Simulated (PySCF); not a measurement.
Someone meant to run CASSCF(9,7)/STO-3G (PySCF) on C6H14Se, charge +1, doublet, at a GFN2-xTB geometry (a state made from the parent by changing its charge; the spin is typed, not shown lowest).

The PySCF input:
```python
from pyscf import gto, scf, mcscf
import numpy

mol = gto.Mole()
mol.atom = '''
    C     2.068106    0.921022    1.099275
    C     1.434906   -0.391639    0.658083
    C     2.446069   -1.360563    0.081073
    Se    0.055060    0.028922   -0.723013
    C    -1.520249    0.346811    0.462576
    C    -2.438391    1.364596   -0.181887
    C    -2.204923   -0.992888    0.697308
    H     2.606491    1.391703    0.278831
    H     2.783119    0.709167    1.892513
    H     1.332504    1.622423    1.490200
    H     0.884933   -0.844595    1.488244
    H     1.975137   -2.287871   -0.239980
    H     3.181940   -1.603074    0.845452
    H     2.976669   -0.925220   -0.763675
    H    -1.104858    0.729074    1.399663
    H    -1.929951    2.311606   -0.353381
    H    -2.832533    1.000931   -1.129018
    H    -3.282822    1.550083    0.479267
    H    -1.532652   -1.727555    1.138004
    H    -2.610220   -1.393661   -0.229860
    H    -3.032914   -0.840377    1.387616
'''
mol.basis = 'sto-3g'
mol.charge = 1
mol.spin = 1
mol.verbose = 4
mol.build()

mf = scf.ROHF(mol)
mf.kernel()
mc = mcscf.CASSCF(mf, 7, 9)
mc.fix_spin_(ss=0.75)
mc.max_cycle_macro = 1
mc.kernel()
occ = numpy.linalg.eigvalsh(mc.fcisolver.make_rdm1(mc.ci, mc.ncas, mc.nelecas))[::-1]
ss = mc.fcisolver.spin_square(mc.ci, mc.ncas, mc.nelecas)[0]
print('natural occupations', occ.round(4), ' <S^2>', round(ss, 4))
```

What the program printed (banner, timings and long lists left out):

```
CAS (5e+4e, 7o), ncore = 37, nvir = 18
max_cycle_macro = 1
max_cycle_micro = 4
conv_tol = 1e-07
conv_tol_grad = None
orbital rotation max_stepsize = 0.02
orbital rotation threshold for CI restart = 0.01
augmented hessian ah_max_cycle = 30
augmented hessian ah_conv_tol = 1e-12
augmented hessian ah_linear dependence = 1e-14
augmented hessian ah_level shift = 1e-08
augmented hessian ah_start_tol = 2.5
augmented hessian ah_start_cycle = 3
augmented hessian ah_grad_trust_region = 3
kf_trust_region = 3
kf_interval = 4
ci_response_space = 4
ci_grad_trust_region = 3
with_dep4 0
natorb = False
canonicalization = True
sorting_mo_energy = False
ao2mo_level = 2
internal_rotation = False
******** <class 'pyscf.fci.addons.SpinPenaltyFCISolver'> ********
max. cycles = 50
conv_tol = 1e-08
davidson only = True
linear dependence = 1e-12
level shift = 0.001
max iter space = 12
nroots = 1
pspace_size = 400
spin = None
CASCI E = -2605.99696036053  S^2 = 0.7500000
Set conv_tol_grad to 0.000316228
macro iter   1 ( 21 JK    4 micro), CASSCF E = -2606.01450015164  dE = -1.75397911e-02  S^2 = 0.7500000
               |grad[o]|=0.0193  |grad[c]|=0.0449  |ddm|=0.0445  |maxRot[o]|=0.286
1-step CASSCF not converged,   1 macro ( 21 JK   4 micro) steps
CASSCF canonicalization
Density matrix diagonal elements [1.99877935 1.99949422 1.9655094  1.97143253 1.00147878 0.03354996
 0.02975576]
CASSCF energy = -2606.01450015164
CASCI E = -2606.01450015164  E(CI) = -14.7489287669573  S^2 = 0.7500000
natural occupations [1.9995 1.9992 1.972  1.9656 1.0011 0.0334 0.0292]  <S^2> 0.75
```

### Question
What went wrong, and how is it mended?

### Answer
max_cycle_macro is too small. The run doesn't converge: `1-step CASSCF not converged,   1 macro ( 21 JK   4 micro) steps`. Mend: leave the default.
```diff
 mc.fix_spin_(ss=0.75)
-mc.max_cycle_macro = 1
 mc.kernel()
```
The mended run converges to -2606.02360 Eh.
